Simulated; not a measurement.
Problem. These are the eigenvalues of the occupied orbitals of an atom or ion with whole-number occupations (Ry). Calculated with a radial shooting solver on a logarithmic mesh with Libxc functionals: Dirac Kohn-Sham, LDA (Slater exchange, Perdew-Wang correlation), spin-unpolarised, spherical densities, finite nucleus; Fermi nuclear charge, rms radius of each element as measured or else 0.836 A^(1/3) + 0.57 fm.

orbital  eigenvalue
1s1/2     -11830.97
2s1/2     -2331.539
2p1/2     -2264.566
2p3/2     -1708.665
3s1/2     -612.9043
3p1/2     -580.8802
3p3/2     -448.4872
3d3/2     -398.0110
3d5/2     -373.6223
4s1/2     -168.3146
4p1/2     -153.0462
4p3/2     -116.3121
4d3/2     -92.28473
4d5/2     -85.97344
4f5/2     -54.29832
4f7/2     -52.49537
5s1/2     -40.75792
5p1/2     -34.20684
5p3/2     -24.21533
5d3/2     -14.63813
5d5/2     -13.18298
6s1/2      -6.66392
6p1/2      -4.58208
6p3/2      -2.91405
5f5/2      -2.37345
5f7/2      -2.12793
6d3/2      -0.78189
7d3/2      -0.08924

Which element is it, and in what charge state? The configuration may be excited. Open shells, if any, fill j = l - 1/2 first.

Solution. Z = 105, dubnium, charge 0: Db in [Rn] 5f14 6d3 7d2. The list shows which subshells hold electrons but not how many an open one holds; the 1s level, -5915.5 hartree, gives Z - s = 108.8 by -(Z - s)^2/2, which with screening and relativity narrows Z to a few neighbours, and the depths of the outer levels then fix element, charge and occupations together.

Time and hardware: the calculation behind this took 0.23 s of wall time on one thread (processor not recorded).
